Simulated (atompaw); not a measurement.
astatine: variants of one PAW (atompaw) potential

Base potential:

- Element: At (Z = 85)
- Generator: atompaw 4.2.0.5
- Type: PAW
- Functional: PBE
- Relativity: scalar-relativistic
- Frozen core: [Xe] 4f14
- Valence charge: 17
- Reference configuration: 5d10 6s2 6p5
- Partial waves: 6s (bound): rc 0.90 bohr; 6s channel at 0.4 Ry: rc 0.90 bohr; 6p (bound): rc 2.45 bohr; 6p channel at 4.8 Ry: rc 2.45 bohr; 5d (bound): rc 2.45 bohr; 5d channel at -2.55 Ry: rc 2.45 bohr; 5f channel at 0.3 Ry: rc 1.90 bohr; 5f channel at 2.9 Ry: rc 1.90 bohr
- Local potential: bessel scheme, radius 2.20 bohr
- Core correction: smooth core density matched at 1.85 bohr
- Augmentation charge: besselshape compensation charge, radius 2.30 bohr; PAW radius 2.45 bohr; waves and projectors: custom polynom2 7 10 vanderbiltortho

All-electron outer shells of the reference configuration (PBE, scalar-relativistic, ld1.x):

| shell | level (eV) | outermost node (bohr) | outermost maximum (bohr) |
| --- | --- | --- | --- |
| 5s | -186.52 | 0.43 | 0.74 |
| 5p | -116.83 | 0.46 | 0.82 |
| 5d | -39.62 | 0.49 | 0.97 |
| 6s | -19.37 | 0.93 | 1.70 |
| 6p | -6.67 | 1.07 | 2.19 |

Cutoffs, loose and tight: the cutoffs (Ry, on a coarse ladder) from which the occupation-weighted sum of valence levels, in a spherical-Bessel basis at the reference potential, stays within 10 and 1 mRy of its value at 400 Ry. They see the waves, projectors and local potential, not the compensation charge or the core. A dash means not determined.

A true bound ghost makes a file unfit for plane-wave use even where its test errors are small: the radial tests pick states by their node count and pass the ghost by.

For the base: The 6s radius (0.90 bohr) lies inside the outermost node of the all-electron wave (0.93 bohr), which a nodeless pseudo-wave cannot match soundly.

| change | outcome | cutoff, loose | cutoff, tight | bound ghosts |
| --- | --- | --- | --- | --- |
| base | generated | 50 Ry | 90 Ry | s |
| augmentation besselshape compensation charge, radius 2.30 bohr; PAW radius 2.45 bohr; waves and projectors: custom rrkj vanderbiltortho | generated | 70 Ry | 90 Ry | s |
| wave 5f channel at 2.9 Ry: rc 1.90 bohr becomes 5f channel at 2.9 Ry: rc 2.02 bohr | generated | 50 Ry | 90 Ry | s |
| local potential troulliermartins scheme with l = 4 at 0.5 Ry, radius 2.20 bohr | failed: atompaw: The overlap operator has at least one negative eigenvalue! | – | – | – |
| augmentation besselshape compensation charge, radius 2.30 bohr; PAW radius 2.45 bohr; waves and projectors: custom polynom gramschmidtortho | generated | 70 Ry | 140 Ry | s |
| local potential bessel scheme, radius 2.00 bohr | generated | 50 Ry | 90 Ry | s |
| wave 6s channel at 0.4 Ry: rc 0.90 bohr becomes 6s channel at -1.19 Ry: rc 0.90 bohr | generated | 50 Ry | 90 Ry | s |
| core [Xe] 4f14 5d10, valence charge 7; reference 6s2 6p5; waves now 6s (bound): rc 2.15 bohr; 6s channel at -0.7 Ry: rc 0.90 bohr; 6p (bound): rc 2.15 bohr; 6p channel at 2.3 Ry: rc 2.15 bohr; 6d channel at 0.05 Ry: rc 1.90 bohr; 6d channel at 1.35 Ry: rc 1.90 bohr; local potential bessel scheme, radius 2.10 bohr; core correction smooth core density matched at 1.95 bohr; augmentation besselshape compensation charge, radius 1.60 bohr; PAW radius 2.15 bohr; waves and projectors: custom polynom2 7 10 vanderbiltortho | failed: atompaw: The overlap operator has at least one negative eigenvalue! | – | – | – |
| augmentation gaussian compensation charge, radius 2.30 bohr; PAW radius 2.45 bohr; waves and projectors: custom polynom2 7 10 vanderbiltortho | generated | 50 Ry | 90 Ry | s |
| all radii scaled by about 1.09 (s 0.98, p 2.66, d 2.66, f 2.06 bohr); local potential bessel scheme, radius 2.38 bohr; augmentation besselshape compensation charge, radius 2.48 bohr; PAW radius 2.66 bohr; waves and projectors: custom polynom2 7 10 vanderbiltortho; core correction smooth core density matched at 2.00 bohr | generated | 50 Ry | 260 Ry | s |
| core correction smooth core density matched at 2.00 bohr | generated | 50 Ry | 90 Ry | s |
| augmentation besselshape compensation charge, radius 1.30 bohr; PAW radius 2.45 bohr; waves and projectors: custom polynom2 7 10 vanderbiltortho | generated | 50 Ry | 90 Ry | s |

Q: What comes out with this change to the base: wave 6p (bound): rc 2.45 bohr becomes 6p (bound): rc 1.44 bohr?

A: outcome: generated; cutoff, loose: 55 Ry; cutoff, tight: 230 Ry; bound ghosts: s.

Timing: 13 timed runs behind this (2 unconverged or failed) lasted 15 to 18 s of wall time each (median 16 s), on one thread (processor not recorded).
